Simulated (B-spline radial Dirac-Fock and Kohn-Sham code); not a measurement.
# X-ray scattering factor of Pu²⁷⁺

System: the Pu²⁷⁺ ion, [Kr] 4d10 4f14 5s2 5p5.

Model: Dirac-Fock orbitals of the configuration average with a finite nucleus. Program: a B-spline atomic structure program. f₀ is the Fourier transform of the spherical electron density, S the Waller-Hartree incoherent function, and s = sin θ/λ. The electron scattering factor follows from the Mott-Bethe formula f_e = 0.023934 Å⁻¹·(Z − f₀)/s².

| s (Å⁻¹) | f₀ | S | f_e (Å) |
| --- | --- | --- | --- |
| 0 | 67.000 | 0.000 | – |
| 0.04 | 66.909 | 0.079 | 405.248 |
| 0.05 | 66.858 | 0.123 | 259.848 |
| 0.06 | 66.796 | 0.177 | 180.864 |
| 0.08 | 66.637 | 0.314 | 102.328 |
| 0.09 | 66.542 | 0.396 | 81.134 |
| 0.11 | 66.318 | 0.587 | 54.756 |
| 0.14 | 65.901 | 0.939 | 34.312 |
| 0.17 | 65.392 | 1.364 | 23.692 |
| 0.21 | 64.577 | 2.029 | 15.969 |
| 0.26 | 63.354 | 2.996 | 10.850 |
| 0.31 | 61.932 | 4.080 | 7.987 |
| 0.38 | 59.663 | 5.727 | 5.691 |
| 0.47 | 56.398 | 7.960 | 4.074 |
| 0.57 | 52.514 | 10.471 | 3.056 |
| 0.7 | 47.406 | 13.660 | 2.276 |
| 0.86 | 41.483 | 17.360 | 1.699 |
| 1.05 | 35.367 | 21.303 | 1.273 |
| 1.29 | 29.157 | 25.562 | 0.933 |
| 1.58 | 23.552 | 29.972 | 0.675 |
| 1.94 | 18.815 | 34.799 | 0.478 |
| 2.37 | 15.426 | 39.892 | 0.335 |
| 2.9 | 12.957 | 45.057 | 0.231 |

f₀ starts at the number of electrons, 67, and has fallen to half at s ≈ 1.12 Å⁻¹. The sum of ⟨r²⟩ over the electrons is 7.728 bohr². For an ion f_e diverges as s goes to zero, because of the net charge.

Values without a named source are computed, but for edge energies of neutral atoms, which are taken from tables.
